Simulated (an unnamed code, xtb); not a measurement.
One start, two levels: C2H12Si3 (intended: SMILES C[Si@@H]([SiH3])C[SiH3]), force-field geometry of the drawing.

```xyz
17

C      1.0202     0.2149     2.1512
Si     0.6510    -0.0905     0.3478
Si    -0.2638    -2.1182     0.1326
C     -0.5269     1.2249    -0.2662
Si    -0.7202     1.1048    -2.1206
H      0.0773     0.1704     2.7340
H      1.7211    -0.5611     2.5213
H      1.4813     1.2169     2.2691
H      1.9055    -0.0292    -0.4168
H     -1.5392    -2.1529     0.8629
H     -0.5013    -2.4028    -1.2901
H      0.6512    -3.1254     0.6891
H     -0.1210     2.2248    -0.0096
H     -1.5152     1.0939     0.2204
H      0.5964     1.2373    -2.7619
H     -1.3142    -0.1921    -2.4761
H     -1.6022     2.1844    -2.5871
```
Charge 0, spin multiplicity 1.

With GFN2-xTB in xtb 6.7.1 the first stationary point (minimum) lies 5.73 kcal/mol below the start; the intended bonds are there; point group C1.

What does PBE0/def2-TZVP, restricted (unnamed code) give from the same start?

The same connectivity: the first stationary point (minimum) lies 4.28 kcal/mol below the start; the intended bonds are there; point group C1.
Bonds (Å): C1–Si2 1.879, C1–H6 1.093, C1–H7 1.092, C1–H8 1.093, Si2–Si3 2.350, Si2–C4 1.882, Si2–H9 1.493, Si3–H10 1.491, Si3–H11 1.488, Si3–H12 1.490, C4–Si5 1.872, C4–H13 1.096, C4–H14 1.096, Si5–H15 1.488 (the first ones only); angles (°): Si2–C1–H6 111.0, Si2–C1–H7 111.0, Si2–C1–H8 110.6, H6–C1–H7 108.0, H6–C1–H8 108.0, H7–C1–H8 108.1, C1–Si2–Si3 109.8, C1–Si2–C4 110.7, C1–Si2–H9 108.8, Si3–Si2–C4 111.6, Si3–Si2–H9 107.5, C4–Si2–H9 108.3, Si2–Si3–H10 110.8, Si2–Si3–H11 112.2 (the first ones only). PBE0: Another start of this set ends 0.19 kcal/mol lower at this level (same bonds; that end against this one: another conformation, C–Si–C–Si torsions 64° against 178°; C1). Bonds are judged by distance (1.2 times the sum of covalent radii, 1.32 for bridging hydrogen, 1.5 where pieces are held stiffly; atoms across a flat four-ring of two O, N, S or halogen bridges, and doubly bridged s-block atoms, are not joined).
